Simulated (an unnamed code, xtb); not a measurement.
One start relaxed at several levels (xtb for GFN2-xTB, else the unnamed code in def2-TZVP; correlated levels with the program's default frozen cores; the unnamed code runs unrestricted): HOSi (intended: SMILES O=[SiH]), positions of O1 and Si2 exchanged.

```xyz
3

O     -0.4168     0.0702     0.1212
Si     0.1753     0.9535    -0.9492
H      0.2415    -1.0237     0.8281
```
Charge 0, spin multiplicity 2.

Bonds are judged by distance (1.2 times the sum of covalent radii, 1.32 for bridging hydrogen, 1.5 where pieces are held stiffly; atoms across a flat four-ring of two O, N, S or halogen bridges, and doubly bridged s-block atoms, are not joined).

The multiplicity alone is fixed; the levels may sit in different spatial states.

| level | first stationary point | lowering from it (kcal/mol) | final structure | point group | O–Si bonds (Å) | lowest mode (cm⁻¹) | rough cost (core-s, shared machine) |
|---|---|---|---|---|---|---|---|
| GFN2-xTB | minimum | 0.0 | lost Si–H; formed O–H (bonds: 1 H–O, 1 O–Si) | Cs | 1.656 | 654 | - |
| HF | no bound minimum reached, the pieces drift apart | 0.0 | separated OSi + H (closest contact O···H 4.4 Å) | Cs | 1.479 | - | 10 |
| r2SCAN0 | minimum | 0.0 | lost Si–H; formed O–H (bonds: 1 H–O, 1 O–Si) | Cs | 1.641 | 773 | 40 |
| MP2 | very flat minimum (lowest mode 8 cm⁻¹; its symmetry is not resolved) | 0.0 | separated OSi + H (closest contact O···H 3.6 Å) | Cs | 1.530 | 8 | 70 |
| CCSD(T) | very flat minimum (lowest mode 10 cm⁻¹; its symmetry is not resolved) | 0.0 | separated OSi + H (closest contact O···H 3.7 Å) | Cs | 1.522 | 10 | 700 |

GFN2-xTB: Another start of this set ends 25.4 kcal/mol lower at this level (the intended structure, SMILES O=[SiH]; Cs).
GFN2-xTB: This xTB method has no spin polarisation; the multiplicity only sets the occupations.
HF: Another start of this set ends 19.4 kcal/mol lower at this level (the intended structure, SMILES O=[SiH]; Cs).
HF: At the end point <S²> = 0.75.
HF, MP2, CCSD(T): Which piece holds the spin is not read from the run.
HF, MP2, CCSD(T): Distances between the pieces and their soft modes are only loosely converged.
r2SCAN0: The intended structure (SMILES O=[SiH]) lies 9.94 kcal/mol higher at this level.
r2SCAN0: At the end point <S²> = 0.76.
MP2: Another start of this set ends 19.5 kcal/mol lower at this level (the intended structure, SMILES O=[SiH]; Cs).
MP2, CCSD(T): At the end point <S²> of the reference = 0.75.
CCSD(T): Another start of this set ends 22.4 kcal/mol lower at this level (the intended structure, SMILES O=[SiH]; Cs).
